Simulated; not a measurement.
Input:

Input:
```yaml
crystal:
  periodic: [false, false, false]
  atoms:
    - {symbol: Si, position_ang: [0.00296417, -0.00425740, 0.93626949]}
    - {symbol: Br, position_ang: [1.06311508, -1.61260081, -0.19795821]}
    - {symbol: Br, position_ang: [-1.06430074, 1.61430377, -0.17654958]}
basis:
  gaussian:
    orbitals: def2-TZVPD
hamiltonian:
  xc: {name: CAM-B3LYP}
total_charge: 1
magnetization: {spin_polarized: true, initial_magnetization: 1}
```

Task: What final total energy does it print?

Result: -5437.78291 Eh (CAM-B3LYP/def2-TZVPD). The basis has 157 functions.
